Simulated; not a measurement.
Starting geometry of a relaxation: [TeCl2]+ (intended: bonds Te1–Cl2, Te1–Cl3), every atom displaced at random, sigma 0.30 A.

```xyz
3

Te     0.0508     0.1120     1.1950
Cl     0.7169     1.5476    -0.9136
Cl    -0.7677    -1.6596    -0.2814
```
Charge +1, spin multiplicity 2.

Does this structure survive relaxation with r2SCAN0/def2-TZVP with def2 ECPs, unrestricted, and what comes out?

After 6 energy evaluations the energy has fallen by 1.37 eV and the intended bonds are there. The end point (C2v): minimum.

Final geometry:
```xyz
3

Te     0.0633     0.1385     0.9378
Cl     0.6826     1.4737    -0.7451
Cl    -0.7459    -1.6122    -0.1927
```

At the end point <S²> = 0.76. Spin–orbit coupling is left out, which matters for heavy atoms. Bonds are judged by distance (1.2 times the sum of covalent radii, 1.32 for bridging hydrogen, 1.5 where pieces are held stiffly; atoms across a flat four-ring of two O, N, S or halogen bridges, and doubly bridged s-block atoms, are not joined).
